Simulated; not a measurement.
Task: Numerical settings for neutral nobelium, [Rn] 5f14 7s2. Method: scalar-relativistic Kohn-Sham, BLYP, spin-unpolarised, spherical densities, finite nucleus; Fermi nuclear charge, rms radius 5.9 fm (estimated from 0.836 A^(1/3) + 0.57 fm); computed with a radial shooting solver on a logarithmic mesh with Libxc functionals. The defaults (mesh step 0.008 in ln r, mesh end at 40 bohr or more with all orbitals vanishing there, Anderson mixing 0.5 over 9 steps, residual threshold near 1e-9 with the energy settled to 1e-9 hartree or 1e-11 of itself, here a cap of 84 iterations) give E = -36543.067 hartree and 7s at -4.051 eV in 16 iterations. Run on one thread of a shared host, so times are rough (Arm Neoverse V1): 0.21 s of CPU time, 0.21 s wall, 16 iterations on 2440 mesh points. One setting is changed at a time: mesh step in ln r 0.012; mesh step in ln r 0.08; mesh step in ln r 0.03; mesh end (bohr) 400; mesh end (bohr) 5; residual threshold 0.1; residual threshold 1e-05; mixing 0.05; linear mixing, mixing 0.05; linear mixing, mixing 0.5; mixing history 20; iteration cap 8. Which runs fail to converge, and which converge to a wrong energy?

Result: Not converged within the cap: mesh step in ln r 0.08; linear mixing, mixing 0.05; iteration cap 8. Settled on a wrong energy, with an occupied level pushed above zero by the early mesh end: mesh end (bohr) 5 (+0.223 hartree). Apart from these: no run marked as converged misses the energy by more than 1 mhartree.
